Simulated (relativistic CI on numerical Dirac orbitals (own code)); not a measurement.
**Level scheme of Bk⁴⁰⁺**

Calculated at this level of theory: Dirac-Coulomb-Breit CI, KLI orbitals optimised for each configuration, a model potential for QED, unscaled Slater integrals (own radial code, finite nucleus).

Configurations in the expansion (outside the closed core [Ar] 3d10): 4s²4p⁶4d¹⁰4f¹¹, 4s²4p⁶4d⁹4f¹², 4s²4p⁶4d¹⁰4f¹⁰5s, 4s²4p⁶4d⁸4f¹³, 4s²4p⁶4d¹⁰4f⁹5s², 4s²4p⁶4d¹⁰4f¹⁰5p, 4s²4p⁵4d¹⁰4f¹², 4s²4p⁶4d¹⁰4f¹⁰5d, 4s4p⁶4d¹⁰4f¹², 4s²4p⁴4d¹⁰4f¹³, 4s²4p⁵4d⁹4f¹³, 4p⁶4d¹⁰4f¹³, 4s4p⁶4d⁹4f¹³, 4s4p⁶4d¹⁰4f¹¹5s, 4s4p⁵4d¹⁰4f¹³, 4p⁶4d¹⁰4f¹²5s. Levels of other configurations are missing.

The lowest level is 4s²4p⁶4d¹⁰4f¹¹ ⁴I°15/2, with 81 % of that term; Hund's rules for 4s²4p⁶4d¹⁰4f¹¹ give ⁴I° with J = 15/2, in agreement.

| No. | Configuration | Term | J | E (eV) | % | Lifetime (s) | jj configuration (%) |
| --- | --- | --- | --- | --- | --- | --- | --- |
| 1 | 4s²4p⁶4d¹⁰4f¹¹ | ⁴I° | 15/2 | 0.000 | 81 |  | 4f7/2^5 (95) |
| 2 | 4s²4p⁶4d¹⁰4f¹¹ | ²G° | 9/2 | 4.719 | 45 |  | 4f7/2^5 (99) |
| 3 | 4s²4p⁶4d¹⁰4f¹¹ | ²H° | 11/2 | 6.513 | 52 | 7.78e-01 | 4f7/2^5 (94) |
| 4 | 4s²4p⁶4d¹⁰4f¹¹ | ²P° | 3/2 | 7.619 | 39 |  | 4f7/2^5 (98) |
| 5 | 4s²4p⁶4d¹⁰4f¹¹ | ²D° | 5/2 | 13.240 | 58 | 1.32e-02 | 4f7/2^5 (92) |
| 6 | 4s²4p⁶4d¹⁰4f¹¹ | ⁴I° | 13/2 | 15.197 | 94 | 1.65e-05 | 4f5/2^5 4f7/2^6 (98) |
| 7 | 4s²4p⁶4d¹⁰4f¹¹ | ²F° | 7/2 | 16.221 | 45 | 9.80e-03 | 4f7/2^5 (90) |
| 8 | 4s²4p⁶4d¹⁰4f¹¹ | ²H° | 9/2 | 19.553 | 38 | 2.61e-05 | 4f5/2^5 4f7/2^6 (98) |
| 9 | 4s²4p⁶4d¹⁰4f¹¹ | ⁴G° | 11/2 | 20.845 | 44 | 4.88e-05 | 4f5/2^5 4f7/2^6 (92) |
| 10 | 4s²4p⁶4d¹⁰4f¹¹ | ⁴F° | 7/2 | 21.274 | 60 | 2.14e-05 | 4f5/2^5 4f7/2^6 (99) |
| 11 | 4s²4p⁶4d¹⁰4f¹¹ | ⁴S° | 3/2 | 21.924 | 49 | 2.81e-05 | 4f5/2^5 4f7/2^6 (98) |
| 12 | 4s²4p⁶4d¹⁰4f¹¹ | ²K° | 15/2 | 22.419 | 63 | 3.09e-05 | 4f5/2^5 4f7/2^6 (92) |
| 13 | 4s²4p⁶4d¹⁰4f¹¹ | ⁴G° | 9/2 | 24.094 | 69 | 2.21e-05 | 4f5/2^5 4f7/2^6 (97) |
| 14 | 4s²4p⁶4d¹⁰4f¹¹ | ²D° | 5/2 | 25.087 | 49 | 5.00e-05 | 4f5/2^5 4f7/2^6 (93) |
| 15 | 4s²4p⁶4d¹⁰4f¹¹ | ²P° | 1/2 | 26.193 | 81 | 3.55e-05 | 4f5/2^5 4f7/2^6 (99) |
| 16 | 4s²4p⁶4d¹⁰4f¹¹ | ²I° | 13/2 | 27.121 | 62 | 1.59e-04 | 4f5/2^5 4f7/2^6 (97) |
| 17 | 4s²4p⁶4d¹⁰4f¹¹ | ²I° | 11/2 | 28.145 | 47 | 5.34e-05 | 4f5/2^5 4f7/2^6 (96) |
| 18 | 4s²4p⁶4d¹⁰4f¹¹ | ⁴D° | 3/2 | 28.661 | 39 | 2.33e-05 | 4f5/2^5 4f7/2^6 (94) |
| 19 | 4s²4p⁶4d¹⁰4f¹¹ | ⁴D° | 7/2 | 29.107 | 67 | 4.10e-05 | 4f5/2^5 4f7/2^6 (91) |
| 20 | 4s²4p⁶4d¹⁰4f¹¹ | ²L° | 17/2 | 29.117 | 100 | 4.83e-04 | 4f5/2^5 4f7/2^6 (100) |
| 21 | 4s²4p⁶4d¹⁰4f¹¹ | ⁴G° | 5/2 | 29.158 | 38 | 2.76e-05 | 4f5/2^5 4f7/2^6 (96) |
| 22 | 4s²4p⁶4d¹⁰4f¹¹ | ⁴I° | 11/2 | 33.112 | 61 | 9.26e-06 | 4f5/2^4 4f7/2^7 (95) |
| 23 | 4s²4p⁶4d¹⁰4f¹¹ | ²H° | 9/2 | 33.464 | 59 | 5.85e-05 | 4f5/2^5 4f7/2^6 (82) |
| 24 | 4s²4p⁶4d¹⁰4f¹¹ | ⁴I° | 9/2 | 36.009 | 35 | 1.46e-05 | 4f5/2^4 4f7/2^7 (85) |
| 25 | 4s²4p⁶4d¹⁰4f¹¹ | ²G° | 7/2 | 37.679 | 69 | 3.14e-05 | 4f5/2^4 4f7/2^7 (49) |
| 26 | 4s²4p⁶4d¹⁰4f¹¹ | ⁴F° | 5/2 | 39.476 | 44 | 1.19e-05 | 4f5/2^4 4f7/2^7 (98) |
| 27 | 4s²4p⁶4d¹⁰4f¹¹ | ²P° | 3/2 | 39.900 | 30 | 1.23e-05 | 4f5/2^4 4f7/2^7 (95) |
| 28 | 4s²4p⁶4d¹⁰4f¹¹ | ²K° | 13/2 | 40.817 | 57 | 1.95e-05 | 4f5/2^4 4f7/2^7 (95) |
| 29 | 4s²4p⁶4d¹⁰4f¹¹ | ²G° | 7/2 | 41.516 | 63 | 2.30e-05 | 4f5/2^4 4f7/2^7 (54) |
| 30 | 4s²4p⁶4d¹⁰4f¹¹ | ²L° | 15/2 | 44.199 | 79 | 1.92e-05 | 4f5/2^4 4f7/2^7 (97) |
| 31 | 4s²4p⁶4d¹⁰4f¹¹ | ²D° | 3/2 | 44.502 | 40 | 1.57e-05 | 4f5/2^4 4f7/2^7 (95) |
| 32 | 4s²4p⁶4d¹⁰4f¹¹ | ⁴D° | 5/2 | 44.880 | 39 | 1.23e-05 | 4f5/2^4 4f7/2^7 (90) |
| 33 | 4s²4p⁶4d¹⁰4f¹¹ | ²F° | 7/2 | 45.185 | 55 | 8.48e-06 | 4f5/2^4 4f7/2^7 (92) |
| 34 | 4s²4p⁶4d¹⁰4f¹¹ | ⁴D° | 1/2 | 45.437 | 81 | 1.51e-05 | 4f5/2^4 4f7/2^7 (99) |
| 35 | 4s²4p⁶4d¹⁰4f¹¹ | ²H° | 11/2 | 46.183 | 50 | 1.88e-05 | 4f5/2^4 4f7/2^7 (99) |
| 36 | 4s²4p⁶4d¹⁰4f¹¹ | ²F° | 5/2 | 48.594 | 81 | 3.62e-05 | 4f5/2^5 4f7/2^6 (85) |
| 37 | 4s²4p⁶4d¹⁰4f¹¹ | ²G° | 9/2 | 50.614 | 46 | 1.13e-05 | 4f5/2^3 4f7/2^8 (49) |
| 38 | 4s²4p⁶4d¹⁰4f¹¹ | ²G° | 9/2 | 53.884 | 45 | 1.06e-05 | 4f5/2^4 4f7/2^7 (48) |
| 39 | 4s²4p⁶4d¹⁰4f¹¹ | ²D° | 3/2 | 59.971 | 57 | 7.50e-06 | 4f5/2^3 4f7/2^8 (95) |
| 40 | 4s²4p⁶4d¹⁰4f¹¹ | ²F° | 7/2 | 64.643 | 85 | 1.14e-05 | 4f5/2^4 4f7/2^7 (94) |
| 41 | 4s²4p⁶4d¹⁰4f¹¹ | ²F° | 5/2 | 66.255 | 65 | 5.64e-06 | 4f5/2^3 4f7/2^8 (92) |
| 42 | 4s²4p⁶4d¹⁰4f¹⁰5s | ⁶I | 17/2 | 277.544 | 60 | 7.22e-06 | 4f7/2^4 5s (93) |
| 43 | 4s²4p⁶4d¹⁰4f¹⁰5s | ⁴I | 15/2 | 280.232 | 41 | 8.14e-07 | 4f7/2^4 5s (94) |
| 44 | 4s²4p⁶4d¹⁰4f¹⁰5s | ⁴G | 11/2 | 284.811 | 47 | 5.30e-07 | 4f7/2^4 5s (95) |
| 45 | 4s²4p⁶4d¹⁰4f¹⁰5s | ⁴P | 5/2 | 286.420 | 26 | 3.02e-07 | 4f7/2^4 5s (98) |
| 46 | 4s²4p⁶4d¹⁰4f¹⁰5s | ²G | 9/2 | 286.501 | 30 | 3.81e-07 | 4f7/2^4 5s (96) |
| 47 | 4s²4p⁶4d¹⁰4f¹⁰5s | ²D | 3/2 | 287.245 | 35 | 2.64e-07 | 4f7/2^4 5s (99) |
| 48 | 4s²4p⁶4d¹⁰4f¹⁰5s | ⁴H | 13/2 | 288.520 | 46 | 2.77e-06 | 4f7/2^4 5s (83) |
| 49 | 4s²4p⁶4d¹⁰4f¹⁰5s | ²H | 11/2 | 290.409 | 30 | 5.58e-07 | 4f7/2^4 5s (83) |
| 50 | 4s²4p⁶4d¹⁰4f¹⁰5s | ⁴F | 9/2 | 290.682 | 52 | 5.48e-07 | 4f7/2^4 5s (88) |
| 51 | 4s²4p⁶4d¹⁰4f¹⁰5s | ⁴F | 9/2 | 291.928 | 36 | 9.79e-07 | 4f7/2^4 5s (91) |
| 52 | 4s²4p⁶4d¹⁰4f¹⁰5s | ²F | 7/2 | 292.134 | 27 | 4.80e-07 | 4f7/2^4 5s (88) |
| 53 | 4s²4p⁶4d¹⁰4f¹⁰5s | ²F | 7/2 | 292.889 | 26 | 6.44e-07 | 4f7/2^4 5s (89) |
| 54 | 4s²4p⁶4d¹⁰4f¹⁰5s | ⁶I | 15/2 | 293.221 | 66 | 4.04e-06 | 4f5/2^5 4f7/2^5 5s (93) |
| 55 | 4s²4p⁶4d¹⁰4f¹⁰5s | ⁴I | 13/2 | 294.838 | 41 | 2.34e-06 | 4f5/2^5 4f7/2^5 5s (94) |
| 56 | 4s²4p⁶4d¹⁰4f¹⁰5s | ²D | 5/2 | 296.459 | 26 | 6.86e-07 | 4f7/2^4 5s (72) |
| 57 | 4s²4p⁶4d¹⁰4f¹⁰5s | ⁶I | 17/2 | 297.187 | 32 | 3.64e-06 | 4f5/2^5 4f7/2^5 5s (88) |
| 58 | 4s²4p⁶4d¹⁰4f¹⁰5s | ²D | 3/2 | 297.369 | 33 | 3.45e-07 | 4f7/2^4 5s (78) |
| 59 | 4s²4p⁶4d¹⁰4f¹⁰5s | ⁴I | 15/2 | 298.752 | 33 | 7.64e-07 | 4f5/2^5 4f7/2^5 5s (93) |
| 60 | 4s²4p⁶4d¹⁰4f¹⁰5s | ⁶F | 11/2 | 299.393 | 42 | 2.37e-06 | 4f5/2^5 4f7/2^5 5s (90) |
| 61 | 4s²4p⁶4d¹⁰4f¹⁰5s | ⁶G | 13/2 | 300.071 | 44 | 4.22e-06 | 4f5/2^5 4f7/2^5 5s (90) |
| 62 | 4s²4p⁶4d¹⁰4f¹⁰5s | ⁶F | 9/2 | 300.442 | 25 | 8.77e-07 | 4f5/2^5 4f7/2^5 5s (94) |
| 63 | 4s²4p⁶4d¹⁰4f¹⁰5s | ⁶F | 7/2 | 300.448 | 31 | 6.04e-07 | 4f5/2^5 4f7/2^5 5s (95) |
| 64 | 4s²4p⁶4d¹⁰4f¹⁰5s | ⁴F | 9/2 | 300.751 | 26 | 7.98e-07 | 4f5/2^5 4f7/2^5 5s (92) |
| 65 | 4s²4p⁶4d¹⁰4f¹⁰5s | ⁴L | 19/2 | 301.220 | 80 | 5.09e-06 | 4f5/2^5 4f7/2^5 5s (100) |
| 66 | 4s²4p⁶4d¹⁰4f¹⁰5s | ⁴D | 1/2 | 301.398 | 52 | 3.12e-07 | 4f5/2^5 4f7/2^5 5s (97) |
| 67 | 4s²4p⁶4d¹⁰4f¹⁰5s | ⁴F | 5/2 | 301.716 | 31 | 6.41e-07 | 4f5/2^5 4f7/2^5 5s (87) |
| 68 | 4s²4p⁶4d¹⁰4f¹⁰5s | ⁴F | 7/2 | 301.929 | 35 | 6.06e-07 | 4f5/2^5 4f7/2^5 5s (96) |
| 69 | 4s²4p⁶4d¹⁰4f¹⁰5s | ⁶G | 11/2 | 302.115 | 37 | 9.41e-07 | 4f5/2^5 4f7/2^5 5s (89) |
| 70 | 4s²4p⁶4d¹⁰4f¹⁰5s | ²D | 3/2 | 302.624 | 29 | 3.44e-07 | 4f5/2^5 4f7/2^5 5s (98) |

Energies count from the lowest computed level; ° marks odd parity; lifetimes are radiative, by E1, M1, E2, M2 decay to levels of this space only; some are left blank where a channel outside the calculation adds to the decay or the decay crosses a small, uncertain gap. Filled j subshells are mostly left out of the jj labels.

The mean weight of the leading LS term, summed over parents, in these 70 levels is 50 %, and that of the leading jj configuration (from the same eigenvectors) 91 %, so jj coupling describes them better and the LS labels are nominal.

At this charge energies of transitions that change n are usually good to better than 1 %, and those within a shell (Δn = 0) to a few per cent. Terms inside the open d or f shell come out 10 to 20 % too wide with unscaled integrals.

LS names give the leading component of a level, which can be under half, so a name can repeat, a term be missing and a line seem to break the LS rules.

The calculation behind this took 1.6 s on one thread (processor not recorded).
